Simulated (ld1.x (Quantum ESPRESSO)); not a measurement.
# Scattering properties, ultrasoft potential for beryllium (Be)

ld1.x (Quantum ESPRESSO) 7.5 input, shortened:

```
&input
   title='Be', zed=4., rel=0, dft='PBE', iswitch=3,
   config='[He] 2s1 2p0'
 /
 &inputp
   pseudotype=3, tm=.true., lloc=-1, rcloc=1.15,
   nlcc=.true., new_core_ps=.true., rcore=0.85,
   which_augfun='PSQ', rmatch_augfun_nc=.true.
 /
4
2S  1  0   1.00   0.00  1.35  1.45  0.0
2S  1  0   0.00   1.55  1.35  1.45  0.0
2P  2  1   0.00   0.00  2.80  3.80  0.0
2P  2  1   0.00  -0.05  2.80  3.80  0.0
 &test
   configts(1)='2s1 2p0'
 /
```

The phase is arctan(r·u′/u) with u = r·R(r), unwrapped; energies in Ry, scanned from -3 to 5 Ry. A pole is an energy at which the radial function vanishes at the test radius. The pseudo phase is shifted by a multiple of π to meet the all-electron one at the reference energy, and phase errors are pseudo minus all-electron; the curves can meet again beyond the range given. Levels narrower than the energy grid can be missing from the lists of poles.

Question: For each channel, where are the poles, and over which energies does the pseudopotential scatter like the atom?

Answer:

```csv
channel,radius (bohr),reference energy (Ry),"poles, all-electron","poles, pseudo",unbroken range about the reference energy with phases within 0.05 rad,phase error 1 Ry above the reference energy (rad)
s,4.09,-1.01,"-0.89, 1.42","-0.89, 1.42",below 0.2,-0.006
p,4.09,-0.72,"-0.59, 1.36, 4.52","-0.55, -0.28, 0.35",-0.8 to -0.6,-4.628
```

The ghost test of this file was not conclusive. Its overlap operator is not positive definite in a basis up to 400 Ry (lowest eigenvalue p -25.56), so the file is unfit for use: the generalised eigenproblem breaks down once the basis is large enough, and its test numbers describe a broken file.

Phases in the p channel:

| E (Ry) | all-electron | pseudo |
| --- | --- | --- |
| -3.00 | 1.413 | 1.419 |
| -2.76 | 1.405 | 1.412 |
| -2.52 | 1.395 | 1.403 |
| -2.28 | 1.382 | 1.393 |
| -2.04 | 1.366 | 1.379 |
| -1.80 | 1.345 | 1.363 |
| -1.56 | 1.316 | 1.339 |
| -1.32 | 1.267 | 1.300 |
| -1.08 | 1.160 | 1.212 |
| -0.84 | 0.499 | 0.630 |
| -0.60 | -1.548 | -1.516 |
| -0.36 | -1.781 | -1.622 |
| -0.12 | -1.959 | -5.122 |
| 0.12 | -2.352 | -6.110 |
| 0.36 | -3.599 | -7.865 |
| 0.60 | -4.328 | -8.018 |
| 0.84 | -4.540 | -8.107 |
| 1.08 | -4.640 | -8.200 |
| 1.32 | -4.703 | -8.332 |
| 1.56 | -4.754 | -8.561 |
| 1.80 | -4.805 | -9.015 |
| 2.04 | -4.866 | -9.729 |
| 2.28 | -4.964 | -10.255 |
| 2.52 | -5.189 | -10.517 |
| 2.76 | -6.135 | -10.656 |
| 3.00 | -7.321 | -10.740 |
| 3.24 | -7.597 | -10.796 |
| 3.48 | -7.701 | -10.835 |
| 3.72 | -7.758 | -10.866 |
| 3.96 | -7.795 | -10.889 |
| 4.20 | -7.823 | -10.909 |
| 4.44 | -7.847 | -10.925 |
| 4.68 | -7.868 | -10.938 |
| 4.92 | -7.889 | -10.950 |

Timing: the run behind this took 0.35 s (wall time) on one thread (processor not recorded).
